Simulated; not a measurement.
Consider the substitution at a C–C bond: `C[CH2][AlH][SiH3]` + `O[SiH2][GeH3]` → `CO[SiH2][GeH3]` + `[CH3][AlH][SiH3]`.

Isolated molecules relaxed with PBE0-D4/def2-TZVP; ΔE leaves out vibrations. CCSD(T)/CBS adds triple-zeta CCSD(T) − MP2 to the extrapolated MP2 energy (def2 sets, frozen cores). Functionals use def2-TZVPP. B3LYP here is the variant with VWN-RPA as its local correlation; programs differ in this. For Ge outer-core shells are correlated without core-valence functions, which leaves a few kJ/mol of doubt a bond. Scalar relativity is left out up to krypton. Each species was taken in one conformer, which may not be the lowest.

| level | ΔE (kcal/mol) | difference from CCSD(T)/CBS |
| --- | --- | --- |
| PBE-D4 | 8.2 | -0.9 |
| r2SCAN-D4 | 7.9 | -1.2 |
| PBE0-D4 | 8.6 | -0.5 |
| B3LYP-D4 | 7.2 | -1.9 |
| ωB97X-V | 7.8 | -1.3 |
| ωB97M-V | 8.4 | -0.7 |
| B2PLYP | 7.9 | -1.2 |
| PBE | 8.1 | -1.0 |
| r2SCAN | 7.9 | -1.2 |
| PBE0 | 8.6 | -0.5 |
| B3LYP | 7.1 | -2.0 |
| HF/def2-TZVPP | 6.6 | -2.5 |
| MP2/def2-TZVPP | 9.7 | 0.6 |
| SCS-MP2/def2-TZVPP | 8.7 | -0.4 |
| CCSD/def2-TZVPP | 8.6 | -0.5 |
| CCSD(T)/def2-TZVPP | 8.6 | -0.5 |
| HF/def2-QZVPP | 6.5 | -2.6 |
| MP2/def2-QZVPP | 10.0 | 0.9 |
| SCS-MP2/def2-QZVPP | 9.0 | -0.1 |
| HF/CBS(def2) | 6.5 | -2.6 |
| MP2/CBS(def2) | 10.2 | 1.1 |
| CCSD/CBS(def2) | 9.0 | -0.1 |
| CCSD(T)/CBS | 9.1 | 0 |

Largest T1 diagnostic among the species: 0.012.

In def2-TZVPP, CCSD(T) changes the Hartree–Fock value by +2.0 kcal/mol (the triples alone add +0.0 kcal/mol) and MP2 changes it by +3.1 kcal/mol.

CCSD(T)/CBS has its own doubt, a few kJ/mol and more with outer-core shells, so smaller differences from it don't rank the levels.

Wall-clock times of runs on species here (9 to 13 atoms): PBE-D4/def2-TZVPP single point (4 runs), 2.8 to 4.6 s each; r2SCAN-D4/def2-TZVPP single point (4 runs), 5 to 9.1 s each; MP2/def2-QZVPP single point (4 runs), 21 to 39 s each; PBE0-D4/def2-TZVP vibrational analysis (3 runs), 1.8 to 3.3 min each. They ran on 2 to 4 threads of Arm Neoverse N1 or Arm Neoverse V1 (where recorded). Some hosts were shared, so the times are rough. The program was a development build.
